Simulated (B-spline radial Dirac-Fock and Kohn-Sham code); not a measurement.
# Core and valence levels of Md

System: the Md atom, 1s2 2s2 2p6 3s2 3p6 3d10 4s2 4p6 4d10 4f14 5s2 5p6 5d10 5f14 6s2 6p6 7s1 (not the ground configuration); nuclear rms radius 5.8921 fm (A = 258).

Input of the calculation (task.json; shells as n, l, electrons):

```json
{"items": [{
  "Z": 101,
  "q": 0,
  "cfg": [[1, 0, 2], [2, 0, 2], [2, 1, 6], [3, 0, 2], [3, 1, 6], [3, 2, 10], [4, 0, 2], [4, 1, 6], [4, 2, 10], [4, 3, 14], [5, 0, 2], [5, 1, 6], [5, 2, 10], [5, 3, 14], [6, 0, 2], [6, 1, 6], [7, 0, 1]],
  "A": 258,
  "rrms": 5.8921,
  "do": ["binding"]
}]}
```

Launch: `python xray_run.py task.json out`

Calculated with a radial B-spline solver, using ΔSCF Dirac-Fock with Breit, self-energy and vacuum polarisation, finite nucleus, configuration average. Electron correlation is not included. Energies are counted from the vacuum level. Subshells whose hole state is unreliable or did not converge are left out.

All terms are in eV, carry their sign (relaxation lowers the binding energy) and add up to the binding energy; ⟨r⟩ is the mean radius of the orbital in the initial state.

```
subshell  −ε (Koopmans)  relaxation    Gaunt  retardation      QED  binding energy  ⟨r⟩ (bohr)
       K       146665.4     -118.91  -741.18        72.26  -358.96        145518.7       0.012
      L1        28617.6      -73.09   -95.21         7.72   -63.34         28393.7       0.049
      L2        27667.7      -79.68  -158.93        13.74    -8.21         27434.6       0.039
      L3        21503.4      -71.44   -94.98        23.93    -8.98         21351.9       0.050
      M1         7519.8      -44.30   -19.81         1.70   -14.82          7442.6       0.127
      M2         7084.0      -46.19   -32.53         2.23    -2.40          7005.1       0.119
      M3         5616.6      -41.59   -18.90         5.02    -2.54          5558.6       0.139
      M4         4945.5      -45.71   -14.44         1.49     0.91          4887.7       0.120
      M5         4667.6      -44.27   -10.24         1.62     0.26          4615.0       0.126
      N1         2058.5      -23.95    -4.89         0.43    -4.09          2026.1       0.274
      N2         1854.7      -24.25    -8.07         0.52    -0.58          1822.3       0.271
      N3         1450.1      -21.77    -4.23         1.27    -0.65          1424.7       0.309
      N4         1130.4      -22.28    -2.63         0.23     0.26          1106.0       0.303
      N5         1058.5      -21.58    -1.59         0.27     0.10          1035.7       0.314
      N6          637.3      -22.80    -0.21        -0.10     0.27           614.5       0.296
      N7          617.4      -22.41     0.27        -0.09     0.19           595.4       0.302
      O1          485.9      -12.21    -1.22         0.10    -1.10           471.5       0.561
      O2          399.4      -11.83    -1.93         0.11    -0.13           385.7       0.578
      O3          294.9      -10.11    -0.91         0.31    -0.15           284.0       0.657
      O4          166.9       -9.06    -0.41         0.03     0.07           157.5       0.720
      O5          150.8       -8.46    -0.18         0.04     0.03           142.3       0.748
      O6           8.41       -5.33     0.08        -0.02     0.04            3.17       1.086
      O7           5.92       -4.85     0.13        -0.02     0.03            1.20       1.153
      P2          40.49       -2.97    -0.30         0.01    -0.02           37.22       1.404
      P3          23.84       -1.95    -0.11         0.04    -0.01           21.81       1.722
      Q1           4.63       -0.04    -0.01         0.00    -0.01            4.57       4.636
```

For the deepest level, K (1s), the Breit terms make up -0.460 % of the binding energy, QED -0.247 % and orbital relaxation -0.082 %.

Spin-orbit splittings: 2p 6082.7 eV, 3p 1446.5 eV, 3d 272.8 eV, 4p 397.6 eV, 4d 70.23 eV, 4f 19.08 eV, 5p 101.6 eV, 5d 15.25 eV.
